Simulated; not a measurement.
Fm21+, 79 electrons, occupied as [Xe] 4f14 5d10 6s1.

All-electron calculation, scalar-relativistic Kohn-Sham, PBE, spin-unpolarised, spherical densities, point nucleus. Program: a radial shooting solver on a logarithmic mesh with Libxc functionals.

Energy parts (hartree):
part                       energy
total                 -34589.6409
kinetic                42547.7210
electron-nucleus      -87852.6536
Hartree                11246.4379
exchange-correlation    -531.1462

Orbitals (lengths in bohr, moments of r in powers of bohr; r(max) is where P^2 peaks; r(90%) holds 90 % of the orbital's charge):
orbital  occ.  eigenvalue (hartree)  r(90%)    r(max)       <r^4>      <r^2>
1s          2             -5272.813  0.0224  0.006887   1.227e-07  0.0002038
2s          2             -1033.265  0.0788   0.04214  0.00001610   0.003013
2p          6             -831.6869  0.0789   0.03708  0.00001625   0.002845
3s          2             -280.9356   0.191    0.1201   0.0005665    0.01935
3p          6             -226.1046   0.204    0.1253   0.0007299    0.02160
3d         10             -185.0654   0.193    0.1029   0.0005709    0.01813
4s          2             -87.78242   0.398    0.2662     0.01090    0.08748
4p          6             -69.91240   0.438    0.2890     0.01590     0.1048
4d         10             -54.25081   0.462    0.2912     0.01936     0.1129
4f         14             -38.47747   0.463    0.2485     0.01916     0.1058
5s          2             -33.09237   0.778    0.5376      0.1622     0.3436
5p          6             -27.12728   0.873    0.5986      0.2555     0.4298
5d         10             -21.41361   0.977    0.6550      0.3962     0.5298
6s          1             -16.48200    1.39     1.006       1.696      1.129

The highest occupied level is 6s at -448.50 eV. The density falls to 0.001 e/bohr^3 at r = 1.85 bohr. For comparison, the ionisation energy in NIST's Atomic Spectra Database is 453 eV (theoretical). In exact Kohn-Sham theory the highest level is minus the ionisation energy, but local and semilocal functionals leave it too shallow, through self-interaction and a potential that decays too fast; potentials with the right tail come closer. Summed over all electrons, <r^2> = 13.48 bohr^2, which gives a Langevin (diamagnetic) susceptibility term of -10.7 x 10^-6 cm^3/mol.

Beside tabulated values, note that spin-unpolarised runs miss the spin-polarisation part of the exchange energy of open shells, and scalar-relativistic runs lack spin-orbit coupling.

Timing: the calculation behind this needed 0.17 s of wall time on one thread (processor not recorded).
